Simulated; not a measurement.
Two structures of CH9NOSi, closed shell, reached by relaxing down either side of one saddle point (PBE0-D4/def2-TZVP). Energies are electronic, without zero-point energy. Program: an electronic-structure code. Basis: def2-TZVPP and def2-QZVPP. Cores are frozen in the correlated methods. Extrapolation: Hartree–Fock as exp(−7.88 √X), correlation as X^−2.97. First:

Si1  (-0.153, -0.813, 0.815)
O2  (-1.001, 0.575, 1.096)
H3  (1.286, -0.515, 0.588)
H4  (-0.821, -1.357, -0.388)
N5  (-0.161, -1.961, 2.076)
H6  (-0.291, 1.660, -1.392)
C7  (0.393, 1.501, -2.226)
H8  (-0.746, 1.095, 1.859)
H9  (0.613, -2.072, 2.707)
H10  (-0.983, -2.452, 2.381)
H11  (0.292, 2.315, -2.945)
H12  (1.418, 1.469, -1.856)
H13  (0.155, 0.556, -2.714)
(Å)

Second:

Si1  (0.293, -1.066, -0.433)
O2  (-1.460, 1.783, 0.946)
H3  (1.272, -2.167, -0.682)
H4  (-1.046, -1.559, -0.857)
N5  (0.127, -0.665, 1.259)
H6  (-2.399, 1.610, 1.035)
C7  (0.809, 0.460, -1.357)
H8  (-1.020, 0.940, 1.159)
H9  (0.945, -0.284, 1.716)
H10  (-0.274, -1.376, 1.855)
H11  (0.095, 1.266, -1.176)
H12  (1.799, 0.797, -1.036)
H13  (0.859, 0.262, -2.430)
(Å)

(1) Which bonds change from the first to the second?

(2) Give the saddle point's structure and its height above each. (An estimate is asked for; the value comes from the calculation.)

No T1 diagnostic of these runs exceeds 0.011.

## Answers

(1) SiNH₅O ([NH2][SiH2][OH]) + CH₄ → CH₇NSi ([CH3][SiH2][NH2]) + H₂O; bonds formed: Si1–C7, O2–H6; bonds broken: Si1–O2, H6–C7.

(2) Computed: 68.44 kcal/mol above the first and 46.99 kcal/mol above the second (CCSD(T) at an estimated basis limit (MP2 extrapolated from triple and quadruple zeta, plus CCSD(T) − MP2 in triple zeta)).
| atom | x (Å) | y (Å) | z (Å) |
| --- | --- | --- | --- |
| Si1 | -0.1206 | -0.7075 | -0.0037 |
| O2 | -1.3444 | 0.6597 | 0.5046 |
| H3 | 1.1451 | -1.3198 | -0.5347 |
| H4 | -1.1952 | -1.4118 | -0.7454 |
| N5 | 0.2319 | -1.0213 | 1.6494 |
| H6 | -0.5682 | 1.0169 | -0.3761 |
| C7 | 0.4493 | 0.9416 | -1.3048 |
| H8 | -1.0898 | 1.0882 | 1.3294 |
| H9 | 0.9861 | -1.6472 | 1.8765 |
| H10 | -0.4396 | -0.9427 | 2.3949 |
| H11 | 0.0291 | 1.9133 | -1.6065 |
| H12 | 1.4764 | 1.1144 | -0.9848 |
| H13 | 0.4398 | 0.3160 | -2.1987 |

Labels in which every atom is bracketed show which atoms are joined, not bond orders.

For scale, one of the runs: CCSD(T)/def2-TZVPP, 261 basis functions, launched by `dft run in.yaml --threads 4 --pin off --events-out ev --progress --plain --max-ram 9574MiB`. Time: 2.6 min of wall clock on 4 CPU threads of an Arm Neoverse V1; the host was shared. Peak host memory: 6.3 GiB.
